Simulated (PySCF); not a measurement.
GeH5Si, SMILES [GeH2][SiH3] (connectivity only; charge and spin as stated), charge +1, multiplicity 1. Heavy atoms are numbered as in [SiH3:1][GeH2:2]. Hydrogens are named by the atom that carries them.

The structure is a stationary point at PBE0-D3(BJ)/def2-TZVP. The spin state was assumed, not searched. The isomer is the one that the SMILES or the coordinates give; other isomers of the formula were not compared.

These are M06-2X/def2-TZVPD (PySCF) values and carry that method's errors.

Mulliken values depend strongly on the basis, most of all with diffuse functions as here. ESP charges are fitted to the potential on shells at 1.4 to 2.0 van der Waals radii. Atomic charges (e), one atom of each kind:

| atom | ESP fit | Mulliken | meta-Löwdin | IAO |
|---|---|---|---|---|
| Si1 (SiH3) | 0.27 | 0.21 | 0.35 | [?] |
| Ge2 (GeH2) | 0.64 | 0.26 | 0.69 | [?] |
| H on Si1 | 0.02 | 0.06 | -0.02 | [?] |
| H on Ge2 | 0.02 | 0.18 | 0.01 | [?] |

Q: Complete the blanks. (Estimate from the structure and the level; the computed values follow.)

A: 
- Si1 (SiH3), IAO: 0.43
- Ge2 (GeH2), IAO: 0.74
- H on Si1, IAO: -0.05
- H on Ge2, IAO: -0.02
